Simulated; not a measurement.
Isolated molecules relaxed with PBE0-D4/def2-TZVP; ΔE leaves out vibrations. CCSD(T)/CBS adds triple-zeta CCSD(T) − MP2 to the extrapolated MP2 energy (def2 sets, frozen cores). This one scheme is used for every species. Functionals use def2-TZVPP. HSE06 is defined as in plane-wave codes. For Se outer-core shells are correlated without core-valence functions, which leaves a few kJ/mol of doubt a bond. Scalar relativity is left out up to krypton. Each species was taken in one conformer, which may not be the lowest.

`C[Se][AlH][F]` + `PP` → `C[Se]P` + `[F][AlH][PH2]`  (redistribution)

`C[Se][AlH][F]`:

Z-matrix (Å, degrees):
```
C
Se 1 1.967
H 1 1.087 2 108.0
H 1 1.089 2 111.1 3 120.3
H 1 1.087 2 108.1 3 -119.3
Al 2 2.290 1 96.1 3 -120.9
F 6 1.647 2 118.5 1 180.0
H 6 1.575 2 121.7 1 -0.0
```

`PP`:

Z-matrix (Å, degrees):
```
P
P 1 2.227
H 1 1.422 2 93.6
H 1 1.422 2 93.6 3 92.2
H 2 1.422 1 93.6 3 87.4
H 2 1.422 1 93.6 3 179.6
```

`C[Se]P`:

```xyz
8

C     0.677    1.050   -0.754
Se   -1.057    0.241   -0.366
P    -0.301   -1.336    1.055
H     1.335    0.325   -1.227
H     1.124    1.439    0.158
H     0.478    1.870   -1.443
H    -1.266   -1.146    2.078
H    -0.991   -2.444    0.498
```

`[F][AlH][PH2]`:

Z-matrix (Å, degrees):
```
Al
P 1 2.314
F 1 1.651 2 117.2
H 1 1.578 2 125.5 3 -176.0
H 2 1.422 1 91.6 3 -140.4
H 2 1.421 1 92.0 3 -46.0
```

```csv
level,ΔE (kJ/mol)
r2SCANh-D4,48.7
ωB97M-V,48.7
PBE,44.5
PBE0,46.5
HSE06,46.6
CCSD(T)/def2-SVP,55.1
SCS-MP2/def2-TZVPP,50.3
MP2/CBS(def2),50.1
```

Task: What does CCSD(T)/CBS give? (An estimate is asked.)

Result: The calculation gave: +49.3 kJ/mol. The listed levels differ from it by -0.6, -0.6, -4.8, -2.8, -2.7, 5.8, 1.0, 0.8 kJ/mol.

Largest T1 diagnostic among the species: 0.014.

At CCSD(T), def2-SVP lies +5.8 kJ/mol from the extrapolated value and def2-TZVPP +0.1 kJ/mol. Leaving LDA and LC-ωPBE aside and taking each functional with its dispersion term where it has one, the values, not all of them listed here, spread over 5.0 kJ/mol, from PBE-D4 to BHLYP-D4. From BLYP to BHLYP (50 % exact exchange), in def2-TZVPP and without D4, ΔE moves by +4.3 kJ/mol.

CCSD(T)/CBS has its own doubt, a few kJ/mol and more with outer-core shells, so smaller differences from it don't rank the levels.

Wall times of runs on species here (6 to 8 atoms): PBE-D4/def2-TZVPP single point (4 runs), 1.3 to 3 s each on 2 to 4 threads; BHLYP-D4/def2-TZVPP single point (4 runs), 1.5 to 3.4 s each on 2 to 4 threads; LC-wPBE/def2-TZVPP single point (2 runs), 1.5 to 3 s each on 2 threads; B97M-V/def2-TZVPP single point (4 runs), 4.2 to 12 s each on 2 to 4 threads; PBE0-D4/def2-TZVP relaxation (4 runs), 7 to 29 s each on 2 to 4 threads; PBE0-D4/def2-TZVP vibrational analysis (4 runs), 17 s to 2.2 min each on 2 to 4 threads. They ran on Arm Neoverse V1 or Intel Xeon at 2.6 GHz (where recorded). Some hosts were shared, so the times are rough. The program was a development build.
